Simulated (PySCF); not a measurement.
## Po⁵⁶⁺: ionisation energy

Po⁵⁶⁺ [Ar] 3d10 (1S) → Po⁵⁷⁺ [Ar] 3d9 (2D), as a difference of total energies. Computed with PySCF 2.14 in an even-tempered Gaussian basis (17 s from 15 bohr⁻², ratio 2.5; 13 p from 19 bohr⁻², ratio 2.5; 7 d from 19 bohr⁻², ratio 2.5; 4 f from 79 bohr⁻², ratio 2.7; 3 g from 120 bohr⁻², ratio 2.7), with scalar relativity by spin-free X2C-1e. Correlated levels: outer shells: [Ne] frozen; virtual orbitals above 40 to 60 times the deepest correlated orbital energy dropped. The calculations carry no spin-orbit coupling.

```json
{"method": "UHF", "ionisation energy (eV)": "5839.1"}
{"method": "MP2 (outer shells)", "ionisation energy (eV)": "5840.7"}
{"method": "SCS-MP2 (outer shells)", "ionisation energy (eV)": "5840.4"}
{"method": "CCSD (outer shells)", "ionisation energy (eV)": "5840.6"}
{"method": "CCSD(T) (outer shells)", "ionisation energy (eV)": "5840.6"}
```

Breit and QED terms and the two-electron picture change are absent.

The reference lies between the lowest fine-structure levels, while these numbers refer to the centres of the terms.

For comparison: 5785 ± 5 eV (theoretical estimate listed by NIST; NIST Atomic Spectra Database, ionization energies).
